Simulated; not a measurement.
Values are calculated unless marked as measured or tabulated.
All-electron atom: Cn I in [Rn] 5f14 6d10 7s2 (a chosen configuration; the ground configuration is not known). Level of theory: scalar-relativistic Kohn-Sham, PBE, spin-polarised, spherical densities, point nucleus (a radial shooting solver on a logarithmic mesh with Libxc functionals). Some entries of the table are withheld. Estimate them.

orbital,occ.,eigenvalue (eV),<r> (bohr)
1s,2,-193798.9,(1)
2s,2,-39466.92,0.04088
2p,6,-29378.76,0.04156
3s,2,-10562.39,0.1070
3p,6,-7878.048,0.1173
3d,10,-6302.182,0.1083
4s,2,-3010.380,0.2284
4p,6,-2144.775,0.2578
4d,10,-1545.250,0.2663
4f,14,-988.5792,0.2528
5s,2,(2),0.4511
5p,6,-489.5507,0.5247
5d,10,-271.5873,0.5922
6s,2,-137.4061,0.9224
5f,14,-72.3607,0.7096
6p,6,-61.0169,1.167
7s,2,-9.4426,(3)
6d,10,-8.0160,1.754

Answer. 
(1) 1s <r> (bohr): 0.009712
(2) 5s eigenvalue (eV): -776.4098
(3) 7s <r> (bohr): 2.440

Cost: the run behind this needed 0.48 s (wall time) on one thread (processor not recorded).
